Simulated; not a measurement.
```yaml
crystal:
  periodic: [false, false, false]
  atoms:
    - {symbol: N, position_ang: [3.445406, 5.128358, -0.120968]}
    - {symbol: C, position_ang: [2.664225, 4.169304, -0.087369]}
    - {symbol: C, position_ang: [1.953986, 2.709958, -0.162879]}
    - {symbol: C, position_ang: [2.709848, 1.684497, -0.031628]}
    - {symbol: C, position_ang: [4.216800, 1.560429, -0.038888]}
    - {symbol: C, position_ang: [4.248902, 0.394168, -0.256254]}
    - {symbol: C, position_ang: [2.983580, -0.250599, -0.084395]}
    - {symbol: N, position_ang: [1.948455, 0.249517, -0.012980]}
    - {symbol: C, position_ang: [3.090854, -1.958458, -0.268999]}
    - {symbol: C, position_ang: [4.078816, -2.741877, -0.106623]}
    - {symbol: N, position_ang: [4.998005, -3.421695, -0.174654]}
    - {symbol: C, position_ang: [1.573733, -2.610807, 0.191215]}
    - {symbol: C, position_ang: [1.501804, -3.982794, -0.071373]}
    - {symbol: C, position_ang: [0.251955, -4.316816, -0.107829]}
    - {symbol: C, position_ang: [-0.502876, -2.840493, -0.225985]}
    - {symbol: N, position_ang: [0.407988, -2.082189, 0.044871]}
    - {symbol: C, position_ang: [-2.030662, -2.809358, 0.199573]}
    - {symbol: C, position_ang: [-2.690232, -3.968022, -0.109657]}
    - {symbol: N, position_ang: [-3.252419, -5.185121, 0.118650]}
    - {symbol: C, position_ang: [-2.542243, -1.781735, -0.141451]}
    - {symbol: C, position_ang: [-4.158410, -1.511753, -0.023644]}
    - {symbol: C, position_ang: [-4.347572, -0.215352, 0.038095]}
    - {symbol: C, position_ang: [-2.845821, 0.605766, -0.196438]}
    - {symbol: N, position_ang: [-1.862816, -0.201534, 0.080369]}
    - {symbol: C, position_ang: [-2.732320, 1.803748, -0.061395]}
    - {symbol: C, position_ang: [-4.221760, 2.597972, 0.029763]}
    - {symbol: N, position_ang: [-4.858426, 3.175841, -0.099651]}
    - {symbol: C, position_ang: [-1.783617, 2.615060, -0.011646]}
    - {symbol: C, position_ang: [-1.632061, 3.967842, -0.030846]}
    - {symbol: C, position_ang: [-0.651352, 4.290929, -0.268744]}
    - {symbol: C, position_ang: [1.029224, 3.109764, 0.019335]}
    - {symbol: N, position_ang: [-0.370350, 1.794435, -0.172129]}
    - {symbol: H, position_ang: [4.877180, 1.981620, -0.239922]}
    - {symbol: H, position_ang: [4.941941, -0.642705, 0.030413]}
    - {symbol: H, position_ang: [2.501192, -4.409347, -0.110282]}
    - {symbol: H, position_ang: [-0.401316, -5.369408, -0.137972]}
    - {symbol: H, position_ang: [-4.758833, -2.286182, -0.333641]}
    - {symbol: H, position_ang: [-5.248817, 0.529830, -0.119131]}
    - {symbol: H, position_ang: [-2.177286, 4.949011, 0.062138]}
    - {symbol: H, position_ang: [0.271404, 5.194973, -0.051627]}
    - {symbol: Mn, position_ang: [0.055304, -0.085706, 0.268871]}
    - {symbol: N, position_ang: [0.014413, -0.319831, 1.690297]}
basis:
  gaussian: {orbitals: "6-31G*", fitting: {mean_field: def2-universal-jkfit}}
total_charge: 1
magnetization: {spin_polarized: false, initial_magnetization: 1}
hamiltonian: {xc: {name: PBE0}, dispersion: d3bj}
scf: {omitted_lower_state_checks: [starts]}
output: {forces: true}
```

```sh
$ dft run in.yaml --threads 2 --pin off --events-out ev --progress --plain --max-ram 31744MiB --backend cuda --devices 0, --max-vram 18GiB
```

Shortened log:

```
Functional definition: PBE0
2901 factors; integrals over basis functions are off by at most 2.2e-1 eV
mean field evaluation 1: about -69596.0981 eV, gradient 1.3e2 eV
mean field evaluation 2: about -69596.0891 eV, gradient 1.3e2 eV
mean field evaluation 4: about -69524.7509 eV, gradient 2.3e2 eV
mean field evaluation 8: about -69629.5758 eV, gradient 4.7e-1 eV
mean field -69629.59184582 eV, -2558.8403037014 hartree, gradient 2.5e-5 eV, S^2 0.750000; 0 other end points of the search recorded, 0 dependent functions left out
reference -69629.59189866 eV, -2558.8403056431 hartree; 120, 119 occupied and 427, 428 virtual orbitals, 2901 factors
Total energy: -69631.54228601 eV, -2558.9119810564 hartree
Atom 0 force    -4.859569    -5.069681     0.301990 eV/Å
Atom 1 force     5.471956     3.073065    -0.745016 eV/Å
Atom 2 force    38.701695    -7.433402    -6.778318 eV/Å
Atom 3 force     3.429728    -4.507074     0.466658 eV/Å
Atom 4 force   -21.920533    -0.796119     5.543441 eV/Å
Atom 5 force     2.971762   -20.125137     1.108952 eV/Å
Atom 6 force    11.084902   -13.562526    -2.844703 eV/Å
Atom 7 force    -7.140292    10.414161     0.919615 eV/Å
Atom 8 force   -12.794221     6.451827     3.234783 eV/Å
Atom 9 force     3.133548    -1.726478     0.048928 eV/Å
Atom 10 force     3.029332    -2.320878     0.151543 eV/Å
Atom 11 force     9.019529     0.753448    -3.755076 eV/Å
Atom 12 force     3.709215    -0.872318     1.202125 eV/Å
Atom 13 force    -6.483782    -2.319728    -1.507501 eV/Å
Atom 14 force    -4.113769    -9.546488     3.024356 eV/Å
Atom 15 force     0.220474     9.876921    -0.118310 eV/Å
Atom 16 force     9.939647    -8.274724    -1.260121 eV/Å
Atom 17 force    -6.379203   -14.514134     3.514643 eV/Å
Atom 18 force     5.191787    11.543754    -2.660534 eV/Å
Atom 19 force    -9.316996    16.322812     0.323041 eV/Å
Atom 20 force     5.301934     1.139813    -1.063070 eV/Å
Atom 21 force     0.956575     4.504877    -2.400958 eV/Å
Atom 22 force    -3.786505   -15.634852     2.098092 eV/Å
Atom 23 force    -0.744892    -6.019704    -3.050215 eV/Å
Atom 24 force   -10.812740    11.693761     1.276325 eV/Å
Atom 25 force    75.960003   -65.950650    13.284406 eV/Å
Atom 26 force   -72.499402    64.969958   -13.983607 eV/Å
Atom 27 force    10.446066    -3.697223    -0.016106 eV/Å
Atom 28 force   -29.668315    -6.090105     6.548703 eV/Å
Atom 29 force    40.694991    15.247207    -4.548614 eV/Å
Atom 30 force   -50.048071    14.440439     5.621756 eV/Å
Atom 31 force    -1.221635     3.416103     1.347622 eV/Å
Atom 32 force    18.517997    14.531726    -4.517928 eV/Å
Atom 33 force    -0.013025     3.977091    -1.768125 eV/Å
Atom 34 force    -0.673878    -1.329719     0.085183 eV/Å
Atom 35 force     2.216998     3.094596    -0.147063 eV/Å
Atom 36 force    -1.813113    -1.839515     0.099826 eV/Å
Atom 37 force     1.629363    -2.135332     0.757094 eV/Å
Atom 38 force    -1.323554    -1.539568     0.090434 eV/Å
Atom 39 force    -4.328081    -1.946977    -1.628783 eV/Å
Atom 40 force    -2.200182     1.284671    -0.762803 eV/Å
Atom 41 force     0.514257     0.516105     2.507337 eV/Å
Dipole moment:     0.312682     0.439358    -0.293708 e Å
Checks for a lower state left out: starts
```

Run time 8.1 s (2 threads of AMD EPYC 7R13 on a shared host and a share (18 GiB) of an NVIDIA H100 80GB HBM3), peak host memory 1.8 GiB.

The 6-31G sets use Cartesian d functions.

With spin_polarized false and unpaired electrons the run is restricted open-shell.

The dipole of an ion depends on the origin.
